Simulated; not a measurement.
Reactions of C$_{2}$HClF$_{2}$Si (`C#C[Si](F)(F)Cl`).

Isolated molecules relaxed with PBE0-D4/def2-TZVP; ΔE leaves out vibrations. CBS: MP2 limit from def2 TZ/QZ plus the TZ coupled-cluster correction, frozen cores. This one scheme is used for every species. DFT in def2-TZVPP. B3LYP here is the variant with VWN-RPA as its local correlation; programs differ in this. def2 core potentials past Kr. For Ge, Sn outer-core shells are correlated without core-valence functions, which leaves a few kJ/mol of doubt a bond. Scalar relativity is left out up to krypton. Each species was taken in one conformer, which may not be the lowest.

| reaction | B3LYP-D4 (kcal/mol) | CCSD(T)/CBS(def2) (kcal/mol) |
| --- | --- | --- |
| `C#C[Si](F)(F)Cl` + GeH₄ → `F[Si](F)(Cl)[GeH3]` + acetylene | 6.5 | 6.9 |
| `C#C[Si](F)(F)Cl` + `[NH2][SnH2][OH]` → `C#C[O][SnH2][NH2]` + `F[SiH](F)Cl` | 18.8 | 23.1 |
| `C#C[Si](F)(F)Cl` + `S[SiH2]Cl` → `F[Si](F)(Cl)S[SiH2]Cl` + acetylene | -5.6 | -5.2 |
| `C#C[Si](F)(F)Cl` + `[CH3][AlH][OH]` → `C#C[O][AlH][CH3]` + `F[SiH](F)Cl` | 24.6 | 28.7 |
| `C#C[Si](F)(F)Cl` + `[SH][GeH2][Cl]` → `F[Si](F)(Cl)[S][GeH2][Cl]` + acetylene | -5.9 | -5.6 |

Largest T1 diagnostic: 0.014, for `C#C[O][SnH2][NH2]`.

Wall times of runs on species here: PBE0-D4/def2-TZVP vibrational analysis (10 runs), 6 s to 3.7 min each. They ran on 2 to 4 threads of Arm Neoverse V1 or Arm Neoverse V2 (where recorded). Some shared hosts; development build.
